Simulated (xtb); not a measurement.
xtb input (GFN2-xTB):

```bash
xtb mol.xyz --gfn 2 --ohess tight --chrg -1 --uhf 0
```
mol.xyz:
```
13

C     -0.36278975     1.60366484    -0.10172716
B     -0.46444522     0.10307508    -0.03137296
C     -1.87427787    -0.72363655    -0.15264759
O      0.62575911    -0.80875474     0.12131946
C      1.92979641    -0.19439520     0.25902608
H     -1.24533212     2.19870691    -0.19998791
H      0.57000368     2.18354072    -0.00405873
H     -2.75054054    -0.03792827    -0.27852406
H     -1.87429924    -1.34809792    -1.06222428
H     -2.08543850    -1.32522347     0.67453538
H      2.16420800     0.34836471    -0.64631397
H      1.95662290     0.43680278     1.11740069
H      2.65417055    -1.04126462     0.31303607
```

Output:

```
           -------------------------------------------------
          |                Calculation Setup                |
           -------------------------------------------------

           -------------------------------------------------
          |                 G F N 2 - x T B                 |
           -------------------------------------------------

        Reference                      10.1021/acs.jctc.8b01176
      * Hamiltonian:
        H0-scaling (s, p, d)           1.850000    2.230000    2.230000
        zeta-weighting                 0.500000
      * Dispersion:
        s8                             2.700000
        a1                             0.520000
        a2                             5.000000
        s9                             5.000000
      * Repulsion:
        kExp                           1.500000    1.000000
        rExp                           1.000000
      * Coulomb:
        alpha                          2.000000
        third order                    shell-resolved
        anisotropic                    true
        a3                             3.000000
        a5                             4.000000
        cn-shift                       1.200000
        cn-exp                         4.000000
        max-rad                        5.000000

          ...................................................
          :                      SETUP                      :
          :.................................................:
          :  # basis functions                  28          :
          :  # atomic orbitals                  28          :
          :  # shells                           18          :
          :  # electrons                        30          :
          :  max. iterations                   250          :
          :  Hamiltonian                  GFN2-xTB          :
          :  restarted?                      false          :
          :  GBSA solvation                  false          :
          :  PC potential                    false          :
          :  electronic temp.          300.0000000     K    :
          :  accuracy                    1.0000000          :
          :  -> integral cutoff          0.2500000E+02      :
          :  -> integral neglect         0.1000000E-07      :
          :  -> SCF convergence          0.1000000E-05 Eh   :
          :  -> wf. convergence          0.1000000E-03 e    :
          :  Broyden damping             0.4000000          :
          :  net charge                         -1          :
          :  unpaired electrons                  0          :
          ...................................................

 iter      E             dE          RMSdq      gap      omega  full diag
   1    -15.7686136 -0.157686E+02  0.688E+00    7.32       0.0  T
   2    -15.8543131 -0.856995E-01  0.706E+00    4.23       1.0  T
   3    -16.1078969 -0.253584E+00  0.308E+00    5.09       1.0  T
   4    -16.1086254 -0.728539E-03  0.148E+00    4.55       1.0  T
   5    -16.1255729 -0.169474E-01  0.257E-01    4.89       1.0  T
   6    -16.1253230  0.249905E-03  0.186E-01    4.91       1.0  T
[...]

 * 3 distinct bonds (by element types)

   Z      Z             #   av. dist./Å        max./Å        min./Å
   1 H    6 C           8     1.0970835     1.1054776     1.0916921
   5 B    6 C           1     1.4350041     1.4350041     1.4350041
   6 C    8 O           1     1.3696408     1.3696408     1.3696408

           -------------------------------------------------
          |               Frequency Printout                |
           -------------------------------------------------
 projected vibrational frequencies (cm⁻¹)
eigval :       -0.00    -0.00    -0.00    -0.00     0.00     0.00
eigval :       71.83   109.64   148.08   224.29   289.31   399.97
eigval :      415.78   611.15   651.12   679.04   787.51   839.32
eigval :      868.35  1019.23  1106.18  1147.07  1179.71  1368.46
eigval :     1411.95  1436.81  1495.07  1527.02  1536.78  1544.71
eigval :     1574.59  2748.61  2783.56  2833.19  2894.86  2921.91
eigval :     2929.36  2946.78  2972.44
 reduced masses (amu)
   1: 10.97   2: 10.64   3: 10.03   4: 11.19   5:  9.43   6: 10.39   7:  1.47   8: 10.41
   9:  1.60  10:  8.76  11:  8.31  12:  8.68  13:  9.67  14:  1.99  15: 11.58  16:  3.36
  17:  6.56  18:  4.45  19:  4.32  20:  8.43  21: 12.96  22:  3.88  23:  5.51  24:  3.00
  25:  4.52  26:  3.97  27:  1.63  28:  1.69  29:  1.66  30:  1.69  31:  6.39  32:  1.86
  33:  1.80  34:  1.24  35:  2.00  36:  1.53  37:  1.92  38:  1.75  39:  1.43
 IR intensities (km·mol⁻¹)
   1:  0.02   2:  3.84   3: 13.74   4: 13.69   5: 12.21   6:  3.62   7:  0.04   8:  6.28
   9:  0.02  10:  9.68  11:  3.98  12: 16.89  13:  1.30  14: 13.43  15: 52.06  16: 12.80
  17: 22.93  18: 13.04  19: 39.13  20:167.69  21:166.34  22:  4.08  23: 15.60  24:  9.96
  25:130.87  26:147.78  27:  6.60  28:  1.24  29:  4.80  30:  3.99  31: 54.43  32:160.41
  33:113.19  34:184.79  35:371.90  36:263.30  37:184.84  38:150.35  39:123.53
 Raman intensities (Ä⁴*amu⁻¹)
   1:  0.00   2:  0.00   3:  0.00   4:  0.00   5:  0.00   6:  0.00   7:  0.00   8:  0.00
   9:  0.00  10:  0.00  11:  0.00  12:  0.00  13:  0.00  14:  0.00  15:  0.00  16:  0.00
  17:  0.00  18:  0.00  19:  0.00  20:  0.00  21:  0.00  22:  0.00  23:  0.00  24:  0.00
Molecule has the following symmetry elements: (sigma)
It seems to be the Cs point group
  25:  0.00  26:  0.00  27:  0.00  28:  0.00  29:  0.00  30:  0.00  31:  0.00  32:  0.00
  33:  0.00  34:  0.00  35:  0.00  36:  0.00  37:  0.00  38:  0.00  39:  0.00
 output can be read by thermo (or use thermo option).
 writing <g98.out> molden fake output.
 recommended (thermochemical) frequency scaling factor: 1.0
           -------------------------------------------------
          |             Thermodynamic Functions             |
           -------------------------------------------------

cs  symmetry found (for desy threshold:  0.10E+00) used in thermo

          ...................................................
          :                      SETUP                      :
          :.................................................:
          :  # frequencies                          33      :
          :  # imaginary freq.                       0      :
          :  linear?                             false      :
          :  only rotor calc.                    false      :
          :  symmetry                               cs      :
          :  rotational number                       1      :
          :  scaling factor                  1.0000000      :
          :  rotor cutoff                   50.0000000 cm⁻¹ :
          :  imag. cutoff                  -20.0000000 cm⁻¹ :
          :.................................................:

    mode    ω/cm⁻¹     T·S(HO)/kcal·mol⁻¹    T·S(FR)/kcal·mol⁻¹   T·S(vib)
   ------------------------------------------------------------------------
       1     71.83    -1.22321 ( 80.98%)    -0.94871 ( 19.02%)    -1.17101
       2    109.64    -0.97652 ( 95.85%)    -0.82360 (  4.15%)    -0.97018
       3    148.08    -0.80403 ( 98.72%)    -0.73465 (  1.28%)    -0.80314
       4    224.29    -0.57370 ( 99.75%)    -0.61175 (  0.25%)    -0.57379
       5    289.31    -0.44067 ( 99.91%)    -0.53638 (  0.09%)    -0.44075
   ------------------------------------------------------------------------

   temp. (K)  partition function   enthalpy   heat capacity  entropy
                                   cal/mol     cal/K/mol   cal/K/mol   J/K/mol
 298.15  VIB   55.0                 2807.966     18.326     17.182
         ROT  0.992E+05              888.752      2.981     25.843
         INT  0.545E+07             3696.718     21.307     43.025
         TR   0.578E+27             1481.254      4.968     38.676
         TOT                        5177.9718    26.2754    81.7007   341.8357

       T/K    H(0)-H(T)+PV         H(T)/Eh          T*S/Eh         G(T)/Eh
   ------------------------------------------------------------------------
    298.15    0.825162E-02    0.111848E+00    0.388186E-01    0.730296E-01
   ------------------------------------------------------------------------

         :::::::::::::::::::::::::::::::::::::::::::::::::::::
         ::                  THERMODYNAMIC                  ::
         :::::::::::::::::::::::::::::::::::::::::::::::::::::
         :: total free energy         -15.883666387562 Eh   ::
         ::.................................................::
         :: total energy              -15.956696034355 Eh   ::
         :: zero point energy           0.103596658036 Eh   ::
         :: G(RRHO) w/o ZPVE           -0.030567011243 Eh   ::
         :: G(RRHO) contrib.            0.073029646793 Eh   ::
         :::::::::::::::::::::::::::::::::::::::::::::::::::::

optimized geometry written to: xtbopt.xyz

           -------------------------------------------------
          | TOTAL ENERGY              -15.956696034355 Eh   |
          | TOTAL ENTHALPY            -15.844847753036 Eh   |
          | TOTAL FREE ENERGY         -15.883666387562 Eh   |
          | GRADIENT NORM               0.000140324355 Eh/α |
          | HOMO-LUMO GAP               5.370247867111 eV   |
           -------------------------------------------------

------------------------------------------------------------------------
------------------------------------------------------------------------
Note: The following floating-point exceptions are signalling: IEEE_UNDERFLOW_FLAG IEEE_DENORMAL
normal termination of xtb
 total:
 SCF:
 ANC optimizer:
 analytical hessian:
```
